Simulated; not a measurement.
The mean radii <r> (bohr) of the occupied orbitals of an atom or ion are listed with their occupations. Method: scalar-relativistic Kohn-Sham, PBE, spin-unpolarised, spherical densities, finite nucleus; Fermi nuclear charge, rms radius of each element as measured or else 0.836 A^(1/3) + 0.57 fm; computed with a radial shooting solver on a logarithmic mesh with Libxc functionals.

| orbital | occ. | <r> |
|---|---|---|
| 1s | 2 | 0.01181 |
| 2s | 2 | 0.04950 |
| 2p | 6 | 0.04751 |
| 3s | 2 | 0.1281 |
| 3p | 6 | 0.1346 |
| 3d | 10 | 0.1231 |
| 4s | 2 | 0.2748 |
| 4p | 6 | 0.3003 |
| 4d | 10 | 0.3102 |
| 4f | 14 | 0.2995 |
| 5s | 2 | 0.5560 |
| 5p | 6 | 0.6317 |
| 5d | 10 | 0.7280 |
| 6s | 2 | 1.215 |
| 6p | 6 | 1.527 |
| 5f | 12 | 1.032 |

Name the element and its charge.

Answer. Z = 101, mendelevium, charge +3: Md3+ in [Rn] 5f12. The 1s radius gives Z: for a bare nucleus <r> = (2 gamma + 1)/(2Z) with gamma = sqrt(1 - (Z/c)^2), 0.01164 bohr for Z = 101, and screening makes it slightly larger (0.01181 here). The occupations add up to 98, and the charge is Z minus that.

The run behind this took 0.24 s of wall time on one thread (processor not recorded).
